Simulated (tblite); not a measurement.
Level: GFN2-xTB in tblite, geometry and Hessian alike; calculated harmonic values, unscaled, isolated species. The method is semi-empirical: single wavenumbers can be off by several per cent or more. One conformer each. Thermal functions are those of the rigid rotor and harmonic oscillator, without mixing of conformers.

Task: Order these by their heat capacity Cp at 500 K, highest first (cal/(mol K)).
A. `N#Cc1cpc(F)pc1`
B. `CC[C@@]1(C)C[C@H]1C(=O)Cl`
C. `C[C@@H]1CS[C@H](F)C1`
D. `C/C(=C/C(C)C)C(=O)Cl`

Result: D (59.0), B (58.4), C (45.6), A (42.2).

```
                   SMILES  atoms  mass (u)  symmetry number  modes under 300 cm⁻¹  ZPE (kcal/mol)  S translation (cal/(mol K))  S rotation  S vibration      S    Cp
     C/C(=C/C(C)C)C(=O)Cl     20    146.05                1                     9           102.2                         43.4        31.5         54.6  129.5  59.0
CC[C@@]1(C)C[C@H]1C(=O)Cl     20    146.05                1                     8           103.0                         43.4        31.4         51.0  125.8  58.4
     C[C@@H]1CS[C@H](F)C1     16    120.04                1                     3            82.4                         42.9        29.4         30.9  103.2  45.6
           N#Cc1cpc(F)pc1     11    156.96                2                     6            35.4                         43.7        30.1         35.7  109.5  42.2
```

Entropies and Cp are for 500 K and 1 bar.

Time and hardware: 3 of the runs behind this (GFN2-xTB harmonic vibrations; inputs of 11 to 20 atoms) needed 0.32 to 2.5 s of wall time each, on one thread of various AMD EPYC and Intel Xeon processors. The hosts were shared with other jobs, which can slow a run.
